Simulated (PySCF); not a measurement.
How methods differ on the ionisation energy of Bh(67+)

Bh(67+) [Kr] 4d4 (5D) → Bh(68+) [Kr] 4d3 (4F), as a difference of total energies. Calculation: PySCF 2.14, in an uncontracted even-tempered set (17 s from 12 bohr⁻², ratio 2.5; 14 p from 15 bohr⁻², ratio 2.5; 8 d from 15 bohr⁻², ratio 2.5; 4 f from 64 bohr⁻², ratio 2.7; 3 g from 97 bohr⁻², ratio 2.7); the spin-free X2C one-electron Hamiltonian (Gaussian nucleus). Correlated levels: outer shells: [Ar] 3d10 frozen; virtual orbitals above 40 to 60 times the deepest correlated orbital energy dropped. The calculations carry no spin-orbit coupling.

| method | ionisation energy (eV) |
| --- | --- |
| UHF | 4820.8 |
| LDA | 4821.8 |
| PBE | 4821.7 |
| r2SCAN | 4821.6 |
| BHandHLYP | 4821.9 |
| PBEsol | 4821.5 |
| MP2 (outer shells) | 4820.8 |

Question: Estimate what SCS-MP2 (outer shells) gives.

Answer: 4820.5 eV, closest to MP2 (outer shells) among the rows shown.

Question: Estimate what PBE0 gives.

Answer: 4822.0 eV, closest to BHandHLYP among the rows shown.

Spin-orbit coupling is strong in these open shells (close to jj coupling). The scalar numbers leave it out and a first-order estimate fails, so it can dominate the gap to the real levels.

Breit and QED terms and the two-electron picture change are absent.

For comparison: 4890 ± 40 eV (theoretical estimate listed by NIST; NIST Atomic Spectra Database, ionization energies).
